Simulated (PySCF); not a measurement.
## Solvent effects on NMR parameters

Mapped SMILES: `[CH3:1][C:2](=[O:3])[CH2:4][C:5](=[O:6])[CH2:7][CH:8]([Cl:9])[Cl:10]` (H(Xn): hydrogen on atom n).

GIAO PBE0/pcSseg-1 in PySCF 2.14.0 with density-fitted response routines on one PBE0-D3(BJ)/def2-SVP conformer, non-relativistic, equivalent nuclei averaged. Solvents enter as an IEF-PCM continuum (tetrahydrofuran with ε = 7.4, acetonitrile with ε = 35.7) around the gas-phase geometry. Shifts are referred to TMS computed in the same medium.

In tetrahydrofuran, δ in ppm: C2 209.7, C5 206.1, C8 81.4, C4 63.3, C7 58.8, C1 34.0, H(C8) 5.98, H(C4) 3.60, H(C7) 3.45, H(C1) 2.41. Dipole moment 3.98 D.

Q: How does each δ change in the more polar medium?

A: 
```json
{"atoms": "C2", "environment": "ketone carbonyl carbon", "Δδ, acetonitrile": "+1.1"}
{"atoms": "C5", "environment": "ketone carbonyl carbon", "Δδ, acetonitrile": "+1.0"}
{"atoms": "C8", "environment": "sp3 CH bonded to 2 Cl", "Δδ, acetonitrile": "+0.5"}
{"atoms": "C4", "environment": "sp3 CH2 α to a carbonyl", "Δδ, acetonitrile": "+0.3"}
{"atoms": "C7", "environment": "sp3 CH2 α to a carbonyl", "Δδ, acetonitrile": "+0.2"}
{"atoms": "C1", "environment": "methyl carbon α to a carbonyl", "Δδ, acetonitrile": "+0.3"}
{"atoms": "H(C8)", "environment": "hydrogen on an sp3 CH bonded to 2 Cl", "Δδ, acetonitrile": "+0.03"}
{"atoms": "H(C4)", "environment": "hydrogen on an sp3 CH2 α to a carbonyl", "Δδ, acetonitrile": "+0.06"}
{"atoms": "H(C7)", "environment": "hydrogen on an sp3 CH2 α to a carbonyl", "Δδ, acetonitrile": "+0.04"}
{"atoms": "H(C1)", "environment": "hydrogen on a methyl carbon α to a carbonyl", "Δδ, acetonitrile": "+0.02"}
```

Changes are relative to tetrahydrofuran. The dipole moment becomes 4.12 D in acetonitrile.

Q: Which nuclei move most (in ppm), and what does the model miss?

A: C2 (ketone carbonyl carbon, +1.1 ppm) in acetonitrile. A continuum only polarises the solute; specific hydrogen bonds, the anisotropy of aromatic solvents and changes of geometry or conformer are outside it.

Two timed runs behind this (PBE0/pcSseg-1 NMR shielding; inputs of 18 atoms) needed 1.7 min of wall time each, on one thread (processor not recorded).
